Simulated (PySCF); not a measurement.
B(Me)2(OH)(NH3) (C2H10BNO), SMILES CB(C)O.N (of its parts, which are bonded in the computed structure), neutral, multiplicity 1. Atoms are numbered in the order given.

```xyz
15

B     -0.1498     0.0411     0.0857
C     -0.0741     1.6456    -0.0679
H      0.9176     2.0767     0.1584
H     -0.7864     2.1114     0.6329
H     -0.3675     1.9858    -1.0775
C      0.3151    -0.5518     1.5167
H      1.3218    -0.2203     1.8263
H      0.3127    -1.6586     1.5567
H     -0.3754    -0.2082     2.3056
O     -1.3723    -0.5009    -0.4460
H     -1.6738    -1.2437     0.0810
N      1.0255    -0.5250    -1.0291
H      1.0892    -1.5430    -1.0038
H      1.9535    -0.1337    -0.8684
H      0.7113    -0.2532    -1.9613
```

Coordinates come from a PBE0-D3(BJ)/def2-SVP optimisation. The structure was generated by enumeration; whether it is a known compound was not checked. One conformer was computed; it need not be the lowest.

Two levels are set side by side: PBE/pcSseg-1 (PySCF) and PBE0/pcSseg-1 (PySCF). GIAO shifts against BF3 (¹¹B), H2O (¹⁷O), NH3 (¹⁵N), TMS (¹H), TMS (¹³C) at the same level; non-relativistic, no solvent, atoms listed together averaged. Differences are taken from unrounded values.

| quantity | PBE0 |
|---|---|
| δ(¹¹B) of B1 (ppm) | -11.8 |
| δ(¹³C) of C2, C6 (ppm) | 10.4 |
| δ(¹⁷O) of O10 (ppm) | 60.1 |
| δ(¹H) of H11 (ppm) | 0.36 |
| δ(¹⁵N) of N12 (ppm) | 70.5 |

Problem. What does PBE give, and how far is it from PBE0? (The exact figures need the calculation; the answer reports its results.)

Solution. 
```
quantity                  PBE  PBE minus PBE0
----------------------  -----  --------------
δ(¹¹B) of B1 (ppm)      -11.7             0.1
δ(¹³C) of C2, C6 (ppm)    9.9            -0.5
δ(¹⁷O) of O10 (ppm)      69.6             9.6
δ(¹H) of H11 (ppm)       0.29           -0.08
δ(¹⁵N) of N12 (ppm)      76.4             5.8
```

Rough cost on one machine, each run with all the roots and properties that it gave: PBE0 against PBE within a factor of 2.
